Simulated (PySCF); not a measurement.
Compound: C3H11PSSi2.
InChI=1S/C3H11PSSi2/c1-5-3(6)2-7-4/h2H,4,7H2,1,6H3/b3-2-

Computed, not measured: PySCF 2.14.0, density-fitted response routines, TDDFT CAM-B3LYP/def2-SVPD, vertical, gas phase, core orbitals frozen in the response. One conformer (not necessarily the lowest) at the GFN2-xTB geometry, without solvent, vibrations or thermal averaging. GFN2-xTB frequencies show an imaginary mode (42i cm⁻¹), so this geometry is no minimum at that level. Torsions of this conformer, `[CH3:1][S:2]/[C:3]([SiH3:4])=[CH:5]/[SiH2:6][PH2:7]`: C1–S2–C3–Si4 -177°, C3–C5–Si6–P7 -70°, H–P7–Si6–C5 -131°, H–P7–Si6–C5 137°.

Broadening: Gaussians 0.5 eV wide at half height, area fixed by f = 4.319×10⁻⁹ ∫ε dν̃. The width is an assumption, not a result. The curve ends short of the highest state used, and states not computed would add to its high-energy end.

λ (nm), ε (L mol⁻¹ cm⁻¹) and a bar:
```
    212.7       1402 ###
    215.0       1079 ##
    217.4        808 #
    219.8        630 #
    222.1        577 #
    224.5        688 #
    226.8       1021 ##
    229.2       1688 ###
    231.5       2711 #####
    233.9       4228 ########
    236.3       6183 ###########
    238.6       8362 ###############
    241.0      10753 ####################
    243.3      12909 ########################
    245.7      14745 ###########################
    248.0      15894 #############################
    250.4      16321 ##############################
    252.8      15943 #############################
    255.1      14913 ###########################
    257.5      13314 ########################
    259.8      11480 #####################
    262.2       9458 #################
    264.5       7582 ##############
    266.9       5814 ###########
    269.2       4368 ########
    271.6       3142 ######
    274.0       2193 ####
    276.3       1513 ###
    278.7       1000 ##
    281.0        657 #
    283.4        414 #
    285.7        261 
    288.1        157 
    290.5         93 
    292.8         55 
    295.2         32
```

Q: Locate the maxima and give the states behind the curve.

A: 250 nm (4.95 eV), ε about 16000, made up of S1 (100%) (ε in L mol⁻¹ cm⁻¹; maxima over ε = 5, shares over 10%). At its high-energy end, 5.83 eV, the curve is still rising (ε about 1400, from S3, S4 and S6). The states used: S1 4.95 eV (f 0.303); S2 5.57 eV (f 0.0010); S3 5.81 eV (f 0.0048); S4 5.91 eV (f 0.0059); S5 6.02 eV (f 0.0003); S6 6.10 eV (f 0.030); S7 6.26 eV (f 0.013); S8 6.43 eV (f 0.0039).

Q: On this curve, what absorbance would a 10⁻³ mol/L sample give at 254 nm over a 1 cm path?

A: 254 nm is 4.881 eV, where ε is about 15000 L mol⁻¹ cm⁻¹, so A = ε c l ≈ 15 (Beer–Lambert, with the gas-phase spectrum and the assumed width).

Q: Coming from long wavelengths, where does ε first pass 100 L mol⁻¹ cm⁻¹?

A: At about 290 nm (4.27 eV), 0.68 eV below S1.

Q: What would ε be at 4.95 eV, the highest of these maxima, with half the width (0.25 eV)?

A: About 32600 L mol⁻¹ cm⁻¹ against 16300, a factor of about 2.00; a lone state at its own centre would give exactly 2.

The TDDFT CAM-B3LYP/def2-SVPD run behind this (18 atoms in its input) needed 2.4 min of wall time on one thread of Arm Neoverse N1, with a peak memory of 1.1 GiB. The host was shared, so the time is rough.
